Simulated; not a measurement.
Problem. Spin polarisation of the 6p4 shell in neutral polonium. Start: [Hg] 6p(up 2, down 2); electrons of 6p are moved from spin down to spin up, other shells keep equal spins. All-electron calculation, scalar-relativistic Kohn-Sham, r2SCAN, spin-polarised, spherical densities, finite nucleus; meta-GGA in the generalised Kohn-Sham scheme; Fermi nuclear charge, rms radius of each element as measured or else 0.836 A^(1/3) + 0.57 fm. Program: a radial shooting solver on a logarithmic mesh with Libxc functionals. Estimate the energy gained and the exchange splitting at a moment of 2 Bohr magnetons.

Solution. At moment 2 the spin-polarisation energy is -0.818 eV and the 6p exchange splitting 1.662 eV, that is 0.831 eV per Bohr magneton; E = -I m^2/4 would give I = 0.818 eV.

Of two timed runs behind this, the shorter took 0.34 s of wall time and the longer 0.36 s, on one thread (processor not recorded).
